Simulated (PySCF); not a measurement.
The aim was a calculation of CHF₂, doublet, geometry from GFN2-xTB with TPSS/def2-SV(P) run with PySCF.

Input for PySCF:
```python
from pyscf import gto, scf, dft

mol = gto.Mole()
mol.atom = '''
F 
C  1 1.325771
F  2 1.325771 1 111.501700
H  2 1.080469 3 115.909283 1 -135.518576
'''
mol.basis = 'def2-sv(p)'
mol.charge = 0
mol.spin = 1
mol.verbose = 3
mol.build()

mf = dft.UKS(mol)
mf0 = mf
mf = mf0.density_fit(auxbasis='def2-universal-jkfit')
mf0.xc = 'tpss'
mf.kernel()
```

Output, abridged:

```
converged SCF energy = -236.506018491226  <S^2> = 0.75112884  2S+1 = 2.0011285
```

Task: Why isn't this the intended calculation, and what should change?

Result: xc was set on the first object after density_fit() had made a second one. The run ends without an error, but with the wrong result: -236.50602 Eh against -238.15061 Eh for the correct input (1032.0 kcal/mol). Signs: functional in use LDA,VWN in place of tpss. Mend: set xc ahead of density_fit(), or drop density fitting and set xc on the object that is run, as in the correct input below.
```diff
 mf = dft.UKS(mol)
-mf0 = mf
-mf = mf0.density_fit(auxbasis='def2-universal-jkfit')
-mf0.xc = 'tpss'
+mf.xc = 'tpss'
 mf.kernel()
```
